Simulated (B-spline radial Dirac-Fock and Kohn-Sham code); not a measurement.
**What relativity does to the binding energies of Bk³⁺**

System: the Bk³⁺ ion, configuration [Rn] 5f8.

Both columns are ΔSCF binding energies of the configuration average from a radial B-spline solver: non-relativistic Hartree-Fock with a point nucleus, and Dirac-Fock with a finite nucleus and the Coulomb interaction alone, averaged over the two j levels with weights 2j+1.

```
shell  Hartree-Fock (eV)  Dirac-Fock (eV)  shift (eV)  shift (%)
   1s           112796.1         132473.4   +19677.32     +17.45
   2s            19942.3          25429.3    +5486.98     +27.51
   2p            19303.3          21204.8    +1901.54      +9.85
   3s             5192.4           6617.5    +1425.13     +27.45
   3p             4877.1           5426.9     +549.87     +11.27
   3d             4294.1           4264.1      -30.03      -0.70
   4s             1401.2           1798.1     +396.89     +28.33
   4p             1251.7           1399.3     +147.59     +11.79
   4d              974.1            962.8      -11.33      -1.16
   4f              586.4            539.9      -46.46      -7.92
   5s              342.0            442.6     +100.59     +29.41
   5p              280.1            312.8      +32.65     +11.66
   5d              169.8            163.4       -6.41      -3.77
   5f              44.94            36.11       -8.83     -19.65
   6s              72.47            91.75      +19.28     +26.61
   6p              52.48            57.07       +4.59      +8.75
```

Relativity binds 1s, 2s, 2p, 3s, 3p, 4s, 4p, 5s, 5p, 6s, 6p more strongly, among those listed most of all 5s in relative terms, and 3d, 4d, 4f, 5d, 5f more weakly, because the contracted s and p shells screen the nucleus better.

Values without a named source are computed, but for edge energies of neutral atoms, which are taken from tables.
